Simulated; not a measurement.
Li2+, 1 electrons, occupied as 1s1.

Calculated with a radial shooting solver on a logarithmic mesh with Libxc functionals: non-relativistic Kohn-Sham, PBE, spin-unpolarised, spherical densities, point nucleus; without spin polarisation the odd electron is poorly described.

Energy parts (eV):
total: -118.208
kinetic: 117.785
electron-nucleus: -240.152
Hartree: 24.852
exchange-correlation: -20.692

Orbitals (lengths in bohr, moments of r in powers of bohr; r(max) is where P^2 peaks):
orbital,occ.,eigenvalue (eV),r(max)
1s,1,-98.9105,0.3363

The highest occupied level is 1s at -98.911 eV. The electron density at the nucleus is 8.381 e/bohr^3. For comparison, the ionisation energy in NIST's Atomic Spectra Database is 122.45 eV (theoretical). In exact Kohn-Sham theory the highest level is minus the ionisation energy, but local and semilocal functionals leave it too shallow, through self-interaction and a potential that decays too fast; potentials with the right tail come closer. Summed over all electrons, <r^2> = 0.3570 bohr^2, which gives a Langevin (diamagnetic) susceptibility term of -0.283 x 10^-6 cm^3/mol.

The calculation behind this needed 0.03 s (wall time) on one thread (processor not recorded).
